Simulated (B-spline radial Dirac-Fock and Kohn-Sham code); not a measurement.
ΔSCF core binding energies without Breit or QED terms, calculated with a radial B-spline solver.

A sound run for atomic curium, [Rn] 5f7 6d1 7s2: The ground state converged in 12 iterations, with total energy -31324.48384 Ha, virial ratio 1.79877 and highest orbital energy -4.81 eV. ΔSCF binding energies: K (1s) 129094.1 eV, L3 (2p3/2) 19045.6 eV, M5 (3d5/2) 4027.3 eV.

A second run, with one unsound setting: The ground state converged in 12 iterations, with total energy -30987.98132 Ha, virial ratio 1.85441 and highest orbital energy -5.07 eV. ΔSCF binding energies: K (1s) 129874.5 eV, L3 (2p3/2) 19819.8 eV, M5 (3d5/2) 4513.9 eV.

```
iter   energy (Ha)        error
   1   -30939.83923809  7.63e+00
   2   -30984.67847902  9.82e-01
   3   -30986.67395597  3.83e-01
   4   -30987.57956912  1.54e-01
   5   -30987.95475426  4.95e-02
   6   -30987.97960163  1.24e-02
   7   -30987.98120652  2.80e-03
   8   -30987.98131920  3.68e-04
   9   -30987.98132356  6.36e-05
  12   -30987.98132371  1.46e-07
```

Question: Which fault fits the second run best?
A. functional not served
B. tolerance below the noise
C. mesh too coarse
D. overfilled shell

Answer: C. The input had h = 0.9: h is too large to resolve the orbitals.
